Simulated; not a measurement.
The numbers below are computed, except where a source is named.
Ts, 117 electrons, occupied as [Rn] 5f14 6d10 7s2 7p5 (a chosen configuration; the ground configuration is not known). Level of theory: Dirac Kohn-Sham, PBE, spin-unpolarised, spherical densities, point nucleus; open shells fill j = l - 1/2 first (a radial shooting solver on a logarithmic mesh with Libxc functionals).

Normalised radial functions P(r) = r R(r) (large component), r in bohr:

r	6p3/2	7s1/2	7p1/2
0.001558	0.0088	0.0901	0.0344
0.002146	0.0151	0.0939	0.0423
0.002955	0.0257	0.0921	0.0522
0.00407	0.0428	0.0815	0.0644
0.005604	0.0693	0.0583	0.0787
0.007718	0.1079	0.0199	0.0937
0.01063	0.1591	-0.0323	0.1057
0.01464	0.2157	-0.0887	0.1072
0.02032	0.2569	-0.1266	0.0859
0.02798	0.2390	-0.1100	0.0314
0.03853	0.1162	-0.0175	-0.0538
0.05307	-0.1125	0.1173	-0.1320
0.07308	-0.3227	0.1764	-0.1280
0.1006	-0.2726	0.0405	0.0079
0.1386	0.1291	-0.1948	0.1757
0.1909	0.4690	-0.1835	0.1381
0.2649	0.1302	0.1770	-0.1487
0.3649	-0.5616	0.3002	-0.2546
0.5025	-0.4677	-0.1558	0.0902
0.692	0.5164	-0.4748	0.4013
0.9529	1.1650	-0.0121	0.1269
1.312	0.9102	0.6913	-0.4721
1.807	0.3697	0.8657	-0.7836
2.489	0.0794	0.5527	-0.6536
3.455	0.0076	0.2014	-0.3412
4.758	0.0003	0.0421	-0.1159
6.552	0.0000	0.0043	-0.0234
9.023	0.0000	0.0002	-0.0024

6p3/2: eigenvalue -88.094 eV, 4 radial nodes at r = 0.0459, 0.127, 0.281, 0.593 bohr, <r> = 1.08 bohr, 90 % of the charge inside 1.53 bohr. 7s1/2: eigenvalue -24.132 eV, 6 radial nodes at r = 0.00879, 0.0402, 0.106, 0.229, 0.461, 0.958 bohr, <r> = 1.87 bohr, 90 % of the charge inside 2.68 bohr. 7p1/2: eigenvalue -12.200 eV, 5 radial nodes at r = 0.0318, 0.0993, 0.227, 0.472, 1.02 bohr, <r> = 2.21 bohr, 90 % of the charge inside 3.24 bohr.

The run behind this took 0.19 s of wall time on one thread (processor not recorded).
